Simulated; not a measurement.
Neutral californium, 98 electrons, occupied as [Rn] 5f10 7s2.

All-electron calculation, non-relativistic Kohn-Sham, BLYP, spin-unpolarised, spherical densities, point nucleus; relativity is left out, which matters for an element this heavy. Program: a radial shooting solver on a logarithmic mesh with Libxc functionals.

Energy parts (hartree):
part                       energy
total                 -29823.0219
kinetic                29818.3155
electron-nucleus      -70769.3840
Hartree                11612.2851
exchange-correlation    -484.2385

Orbitals (lengths in bohr, moments of r in powers of bohr; r(max) is where P^2 peaks):
orbital  occ.  eigenvalue (hartree)       <r^4>      <r^2>   r(max)
1s          2             -4209.739   2.540e-07  0.0003177  0.01024
2s          2             -739.4400  0.00003932   0.004855  0.05532
2p          6             -717.0018  0.00002428   0.003558  0.04278
3s          2             -190.0576    0.001240    0.02897   0.1489
3p          6             -178.9195    0.001068    0.02634   0.1393
3d         10             -158.0973   0.0006722    0.01980   0.1083
4s          2             -49.35551     0.02287     0.1273   0.3222
4p          6             -44.09492     0.02319     0.1269   0.3182
4d         10             -34.25076     0.02327     0.1239   0.3048
4f         14             -20.51247     0.02165     0.1121   0.2552
5s          2             -10.66893      0.3783     0.5207   0.6511
5p          6              -8.54845      0.4492     0.5622   0.6675
5d         10              -4.79636      0.6999     0.6831   0.7075
5f         10              -0.43549       4.465      1.442   0.8347
6s          2              -1.38293       10.96      2.736    1.406
6p          6              -0.81420       19.68      3.574    1.546
6d          0              -0.08380       332.5      12.40    2.223
7s          2              -0.11583       954.9      24.59    3.941
7p          0              -0.04293        3638      46.25    5.176

The highest occupied level is 7s at -3.152 eV. The electron density at the nucleus is 6.808e+05 e/bohr^3.

Cost: the calculation behind this took 0.13 s on one thread (processor not recorded).
